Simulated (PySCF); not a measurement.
Z-matrix (Å, degrees):
```
Si
C 1 1.6985
H 2 1.0838 1 122.15
H 2 1.0839 3 115.71 1 -179.99
H 1 1.4787 2 122.63 3 180.00
H 1 1.4787 5 114.74 2 180.00
```
Charge 0, multiplicity 1.

Task: Estimate the total energy, HOMO, dipole moment, LUMO and HOMO–LUMO gap that PBE0-D3(BJ)/def2-TZVP (PySCF 2.14.0) returns for this input.

Result: 
The total energy comes out as -329.7877 Ha. The HOMO comes out as -6.62 eV, the dipole moment comes out as 0.157 e·Å and the LUMO is -1.23 eV. The HOMO–LUMO gap comes out as 5.39 eV.
